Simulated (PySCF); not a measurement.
Sn(H)(Vi)2(NH2), C₄H₉NSn, SMILES [NH2][SnH]([CH]=C)[CH]=C (GFN2-xTB optimised geometry):

```
15

Sn    -0.132    -1.249     0.000
N     -0.575     0.740     0.000
C     -0.802    -2.316     1.768
C     -0.002    -2.759     2.717
C     -0.981    -2.000    -1.827
C     -1.503    -1.234    -2.765
H      1.563    -1.249     0.000
H     -0.220     1.249     0.797
H     -1.563     0.949    -0.059
H     -1.870    -2.468     1.856
H      1.067    -2.634     2.668
H     -0.379    -3.277     3.587
H     -0.974    -3.073    -1.953
H     -1.927    -1.649    -3.668
H     -1.524    -0.161    -2.677
```

Calculation: PBE0/def2-TZVP, def2 effective core potentials past Kr (PySCF).

Question: What are the frontier orbital energies and the dipole moment?

Answer: HOMO-2 -7.94 eV, HOMO-1 -7.76 eV, HOMO -6.91 eV, LUMO -0.40 eV, LUMO+1 -0.29 eV; dipole moment 1.45 D.
